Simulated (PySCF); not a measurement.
The aim was a calculation of H2CdSe (SMILES [SeH][CdH]), singlet, at a GFN2-xTB geometry (such geometries of metal compounds can be far from the true shape) (core potentials on Cd) with PySCF with TPSS/def2-SVP.

PySCF was given this input:
```python
from pyscf import gto, scf, dft

mol = gto.M(
    atom='''
Cd   -0.639691   -0.547634   -0.567808
H    -1.413339   -0.365274   -1.993635
Se    0.908844    0.781938    0.801600
H     1.217790    0.065804    1.994033
''',
    basis='def2-svp',
    ecp={'Cd': 'def2-svp'},
    charge=0,
    spin=0,
    verbose=4,
)

mf = dft.RKS(mol)
mf.xc = 'tpss,lyp'
mf.kernel()
```

What the program printed (banner, timings and long lists left out):

```
PySCF version 2.14.0

[INPUT] verbose = 4
[INPUT] num. atoms = 4
[INPUT] num. electrons = 56
[INPUT] charge = 0
[INPUT] spin (= nelec alpha-beta = 2S) = 0
[INPUT] symmetry False subgroup None
[INPUT] Mole.unit = angstrom
[INPUT] Symbol           X                Y                Z      unit          X                Y                Z       unit  Magmom
[INPUT]  1 Cd    -0.639691000000  -0.547634000000  -0.567808000000 AA   -1.208840794349  -1.034878276500  -1.073001611337 Bohr   0.0
[INPUT]  2 H     -1.413339000000  -0.365274000000  -1.993635000000 AA   -2.670823631167  -0.690267820424  -3.767424142347 Bohr   0.0
[INPUT]  3 Se     0.908844000000   0.781938000000   0.801600000000 AA    1.717466249954   1.477648666390   1.514804461451 Bohr   0.0
[INPUT]  4 H      1.217790000000   0.065804000000   1.994033000000 AA    2.301289577234   0.124351537901   3.768176253345 Bohr   0.0

nuclear repulsion = 173.630747949075
number of shells = 29
number of NR pGTOs = 145
number of NR cGTOs = 73
basis = def2-svp
ecp = {'Cd': 'def2-svp'}

******** <class 'pyscf.dft.rks.RKS'> ********
method = RKS
initial guess = minao
damping factor = 0
level_shift factor = 0
DIIS = <class 'pyscf.scf.diis.CDIIS'>
diis_start_cycle = 1
diis_space = 8
diis_damp = 0
SCF conv_tol = 1e-09
SCF conv_tol_grad = None
SCF max_cycles = 50
direct_scf = True
direct_scf_tol = 1e-13
XC library pyscf.dft.libxc version 7.1.2
    S. Lehtola, C. Steigemann, M. J. T. Oliveira, and M. A. L. Marques,  SoftwareX 7, 1–5 (2018)
XC functionals = tpss,lyp
    J. Tao, J. P. Perdew, V. N. Staroverov, and G. E. Scuseria,  Phys. Rev. Lett. 91, 146401 (2003)
    J. P. Perdew, J. Tao, V. N. Staroverov, and G. E. Scuseria,  J. Chem. Phys. 120, 6898 (2004)
    C. Lee, W. Yang, and R. G. Parr,  Phys. Rev. B 37, 785 (1988)
    B. Miehlich, A. Savin, H. Stoll, and H. Preuss,  Chem. Phys. Lett. 157, 200 (1989)
radial grids:
    Treutler-Ahlrichs [JCP 102, 346 (1995); DOI:10.1063/1.469408] (M4) radial grids

becke partition: Becke, JCP 88, 2547 (1988); DOI:10.1063/1.454033
pruning grids: <function nwchem_prune>
grids dens level: 3
symmetrized grids: False
atomic radii adjust function: <function treutler_atomic_radii_adjust>
small_rho_cutoff = 0
Set gradient conv threshold to 3.16228e-05
Initial guess from minao.
tot grids = 62432
init E= -2555.18805759611
  HOMO = -0.608334443983663  LUMO = -0.575351874677645  gap/eV = 0.89750
cycle= 1 E= -2567.65921912408  delta_E= -12.5  |g|= 2.62  |ddm|= 5.11
  HOMO = 0.0856391456376622  LUMO = 0.107110565307837  gap/eV = 0.58427
cycle= 2 E= -2525.1988488177  delta_E= 42.5  |g|= 7.57  |ddm|= 21.9
  HOMO = -0.223173376678581  LUMO = -0.120467846200739  gap/eV = 2.79476
cycle= 3 E= -2569.87897834508  delta_E= -44.7  |g|= 0.423  |ddm|= 21.3
  HOMO = -0.159139443142273  LUMO = -0.0955957537170643  gap/eV = 1.72911
cycle= 4 E= -2569.80259662355  delta_E= 0.0764  |g|= 0.567  |ddm|= 1.17
  HOMO = -0.214080021038634  LUMO = -0.0982986529250858  gap/eV = 3.15057
cycle= 5 E= -2569.9179823489  delta_E= -0.115  |g|= 0.116  |ddm|= 0.957
  HOMO = -0.198030249995543  LUMO = -0.0955475194636921  gap/eV = 2.78870
cycle= 6 E= -2569.92106430075  delta_E= -0.00308  |g|= 0.0327  |ddm|= 0.179
  HOMO = -0.199877150701709  LUMO = -0.0959585749440954  gap/eV = 2.82777
cycle= 7 E= -2569.92128213128  delta_E= -0.000218  |g|= 0.00726  |ddm|= 0.0404
  HOMO = -0.199784896147545  LUMO = -0.0955629450177741  gap/eV = 2.83602
cycle= 8 E= -2569.92129447847  delta_E= -1.23e-05  |g|= 0.00101  |ddm|= 0.00852
  HOMO = -0.199883616372417  LUMO = -0.0955789121899511  gap/eV = 2.83828
cycle= 9 E= -2569.92129480985  delta_E= -3.31e-07  |g|= 0.000237  |ddm|= 0.00184
  HOMO = -0.199876534090427  LUMO = -0.0955856981778615  gap/eV = 2.83790
cycle= 10 E= -2569.9212948291  delta_E= -1.93e-08  |g|= 7.92e-05  |ddm|= 0.000467
  HOMO = -0.199882579634368  LUMO = -0.0955852899327005  gap/eV = 2.83807
cycle= 11 E= -2569.92129483174  delta_E= -2.63e-09  |g|= 1e-05  |ddm|= 0.000135
  HOMO = -0.199882204704097  LUMO = -0.0955842555399973  gap/eV = 2.83809
cycle= 12 E= -2569.92129483175  delta_E= -1.77e-11  |g|= 3.81e-06  |ddm|= 1.83e-05
  HOMO = -0.199881080033312  LUMO = -0.0955846609326187  gap/eV = 2.83805
Extra cycle  E= -2569.92129483176  delta_E= -3.18e-12  |g|= 7e-06  |ddm|= 2.09e-05
converged SCF energy = -2569.92129483176
```

Problem. What went wrong, and how is it mended?

Solution. The correlation part of another functional was typed. The run ends without an error, but with the wrong result: -2569.92129 Eh against -2570.05354 Eh for the correct input (83.0 kcal/mol). Signs: functional in use tpss,lyp in place of tpss. Mend: 'tpss'.
```diff
 mf = dft.RKS(mol)
-mf.xc = 'tpss,lyp'
+mf.xc = 'tpss'
 mf.kernel()
```
